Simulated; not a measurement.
Values are calculated unless marked as measured or tabulated.
Species: Li+. Configuration: 1s1.75 2p0.25 (fractional occupations, a model configuration). Code: a radial shooting solver on a logarithmic mesh with Libxc functionals. Model: Dirac Kohn-Sham, LDA (Slater exchange, Perdew-Wang correlation), spin-unpolarised, spherical densities, point nucleus; open shells fill j = l - 1/2 first.

Unscreened Slater integrals over Kohn-Sham orbitals (cm^-1). Large and small components are both included. Empty in this configuration: 2s1/2.

F0(2p1/2,2p1/2): 63027
F0(2p1/2,1s1/2): 87833
G1(2p1/2,1s1/2): 8021.7
F0(2p1/2,2s1/2): 63638
G1(2p1/2,2s1/2): 40136
F0(1s1/2,1s1/2): 365780
F0(1s1/2,2s1/2): 90447
G0(1s1/2,2s1/2): 6720.7
F0(2s1/2,2s1/2): 64565

Time and hardware: the calculation behind this took 0.08 s of wall time on one thread (processor not recorded).
